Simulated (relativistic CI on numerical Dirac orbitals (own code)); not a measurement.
Radial parameters of Po⁷⁶⁺

Calculated at this level of theory: Dirac-Coulomb-Breit CI, orbitals from a KLI potential per configuration, a model potential for QED, unscaled Slater integrals (own radial code, finite nucleus).

Slater integrals F^k, G^k are unscaled and averaged over j, outside the closed core 1s2; ζ comes from projecting the Hamiltonian with its Breit term on Σ l·s of the shell.

- 2s2.2p4: F^2(2p,2p) = 1.6217e+06, ζ(2p) = 1.3699e+07 cm⁻¹; <r>(2p) = 0.05724, <r^2>(2p) = 0.004023 (bohr units).
- 2s.2p5: G^1(2s,2p) = 1.7812e+06, ζ(2p) = 1.3678e+07 cm⁻¹; <r>(2s) = 0.06321, <r^2>(2s) = 0.004782, <r>(2p) = 0.05729, <r^2>(2p) = 0.00403 (bohr units).
- 2s2.2p3.3s: F^2(2p,2p) = 1.6295e+06, ζ(2p) = 1.3837e+07, G^1(2p,3s) = 180660 cm⁻¹; <r>(2p) = 0.05699, <r^2>(2p) = 0.003987, <r>(3s) = 0.1507, <r^2>(3s) = 0.02605 (bohr units).

Averages of the first 10 configurations, taken without configuration mixing, which lowers the lowest level and can move excited configurations by several eV; other configurations of the list can lie among them:

```json
{"Configuration": "2s2.2p4", "Parity": "even", "States": "15", "Average energy above the lowest level (eV)": "1708.7"}
{"Configuration": "2s.2p5", "Parity": "odd", "States": "12", "Average energy above the lowest level (eV)": "3928.5"}
{"Configuration": "2p6", "Parity": "even", "States": "1", "Average energy above the lowest level (eV)": "6221.6"}
{"Configuration": "2s2.2p3.3s", "Parity": "odd", "States": "40", "Average energy above the lowest level (eV)": "13709.8"}
{"Configuration": "2p5.3s", "Parity": "odd", "States": "12", "Average energy above the lowest level (eV)": "18145.2"}
{"Configuration": "2s2.2p3.3p", "Parity": "even", "States": "120", "Average energy above the lowest level (eV)": "14352.8"}
{"Configuration": "2p5.3p", "Parity": "even", "States": "36", "Average energy above the lowest level (eV)": "18773.2"}
{"Configuration": "2p5.3d", "Parity": "odd", "States": "60", "Average energy above the lowest level (eV)": "19267.2"}
{"Configuration": "2s2.2p3.3d", "Parity": "odd", "States": "200", "Average energy above the lowest level (eV)": "14846.6"}
{"Configuration": "2s.2p4.3s", "Parity": "even", "States": "60", "Average energy above the lowest level (eV)": "15890.7"}
```

Time and hardware: the calculation behind this took 1.9 s on one thread (processor not recorded).
